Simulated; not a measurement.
One change: `C1NC[SiH2]1` becomes `C1[SiH2]C[AsH]1`.

PBE0-D4/def2-TZVP geometries, multiplicity 1.

Scalar relativity is left out up to krypton.

| property | `C1NC[SiH2]1` |
| --- | --- |
| HOMO–LUMO gap (B3LYP/def2-TZVPP) / eV | 6.33 |
| HOMO–LUMO gap (PBE/def2-TZVPP) / eV | 4.56 |
| LUMO energy (PBE0/def2-TZVPP) / eV | 0.26 |
| HOMO energy (ωB97M-V/def2-TZVPP) / eV | -8.90 |
| HOMO energy (PBE/def2-TZVPP) / eV | -5.13 |
| HOMO–LUMO gap (ωB97M-V/def2-TZVPP) / eV | 10.72 |

(1) Give the same properties after the change, and the shifts. (Estimate.)

Answers

(1) Computed: 
```tsv
property	`C1[SiH2]C[AsH]1`	shift
HOMO–LUMO gap (B3LYP/def2-TZVPP) / eV	5.94	-0.39
HOMO–LUMO gap (PBE/def2-TZVPP) / eV	4.51	-0.05
LUMO energy (PBE0/def2-TZVPP) / eV	-0.30	-0.56
HOMO energy (ωB97M-V/def2-TZVPP) / eV	-8.71	0.19
HOMO energy (PBE/def2-TZVPP) / eV	-5.61	-0.48
HOMO–LUMO gap (ωB97M-V/def2-TZVPP) / eV	10.08	-0.64
```

With PBE0 the HOMO falls by 0.10 eV and the LUMO falls by 0.56 eV, so the gap narrows by about 0.46 eV. PBE moves the HOMO by -0.48 eV and ωB97M-V by 0.19 eV.

B3LYP here is the variant with VWN-RPA as its local correlation; programs differ in this.

Positive LUMOs are unbound, so they and the gaps depend on the basis.

Wall times of runs on species here (11 atoms): PBE0-D4/def2-TZVPP single point (2 runs), 3.7 to 3.8 s each on 2 to 4 threads; PBE0-D4/def2-TZVP vibrational analysis, 3.2 min on 2 threads. The processor was Arm Neoverse V1. The hosts were shared, so the times are rough. The program was a development build.
